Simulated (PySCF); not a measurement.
From one molecule to another.

First species: C₆H₃F₃OSe.
SMILES: `O=C(C1=CC=C[Se]1)C(F)(F)F`

Second species: C3H4F2S.
SMILES with atom numbers: `[F:1][C@@H:2]1[CH2:3][C@H:4]([F:5])[S:6]1` (hydrogens: H7 on C2; H8, H9 on C3; H10 on C4)

Structure used (PBE0-D3(BJ)/def2-SVP), in Å, numbered top down from 1:
```xyz
10
C3H4F2S angstrom
F     -1.8988    0.3137   -1.1688
C     -1.1576    0.2494   -0.0331
C      0.3169    0.5862   -0.2357
C      0.8875   -0.6958    0.3632
F      1.7275   -1.3654   -0.4675
S     -0.7726   -1.4448    0.5450
H     -1.6787    0.8351    0.7399
H      0.6635    1.5270    0.2168
H      0.5336    0.6012   -1.3133
H      1.3951   -0.5854    1.3339
```

Levels: B3LYP/def2-SVPD for dipole moment, HOMO energy, LUMO energy, HOMO–LUMO gap, static isotropic polarisability and electronic spatial extent ⟨r²⟩ about the centre of nuclear charge; TDDFT B3LYP/def2-SVPD for lowest singlet excitation; TDA B3LYP/def2-SVPD for lowest triplet excitation (Tamm–Dancoff); PBE0-D3(BJ)/def2-SVP for rotational constant A and rotational constant C. Geometries: PBE0-D3(BJ)/def2-SVP. Each species is one conformer at its optimised geometry, gas phase, non-relativistic unless stated; the electronic structure was computed with PySCF and density fitting.

The conformers computed, where there is a choice (atom-mapped SMILES and torsion angles):
- `[O:1]=[C:2]([c:3]1[cH:4][cH:5][cH:6][se:7]1)[C:8]([F:9])([F:10])[F:11]`: O1–C2–C3–C4 -1°, O1–C2–C8–F9 0°

**Question.** Which of the two has the higher dipole moment, and by how much?

**Answer.** The first: 4.30 D against 2.83 D, a difference of 1.47 D.

**Question.** Which has the higher T1 energy?

**Answer.** The second: 4.58 eV against 2.87 eV, a difference of 1.71 eV.

**Question.** Which has the higher rotational constant A?

**Answer.** The second: 4.829 GHz against 1.629 GHz, a difference of 3.200 GHz.

**Question.** Which has the higher static isotropic polarisability?

**Answer.** The first: 101.3 au against 56.8 au, a difference of 44.5 au.

**Question.** Which has the higher rotational constant C?

**Answer.** The second: 1.855 GHz against 0.488 GHz, a difference of 1.367 GHz.

**Question.** Which of the two has the higher LUMO energy, and by how much?

**Answer.** The second: -0.85 eV against -2.84 eV, a difference of 1.99 eV.

**Question.** Which has the higher HOMO–LUMO gap?

**Answer.** The second: 6.48 eV against 4.65 eV, a difference of 1.83 eV.

**Question.** Which has the higher HOMO energy?

**Answer.** The second: -7.33 eV against -7.49 eV, a difference of 0.16 eV.

On the first: In wavenumbers S1 is 30600 cm⁻¹ (1 eV = 8065.54 cm⁻¹). No computed singlet falls in the visible range (750 to 380 nm, 1.65 to 3.26 eV); S1 lies 0.54 eV above its blue end. Relativistic effects, spin–orbit coupling among them, are left out although an element past zinc is present.

On the second: The 10 singlets span 5.05 to 8.15 eV, and their oscillator strengths add up to 0.19. A dipole of 2.83 D is allowed in Cs, and pure rotational transitions are dipole-allowed.

Wall-clock times with 10 to 14 atoms in the input: TDDFT B3LYP/def2-SVPD (2 runs), 33 s to 1.8 min each; PBE0-D3(BJ)/def2-SVP geometry optimisation (2 runs), 16 s to 2.9 min each. They ran on 1 to 2 threads of Intel Xeon Platinum 8488C (where recorded). This isn't a like-for-like benchmark. Some hosts were shared, so the times are rough.
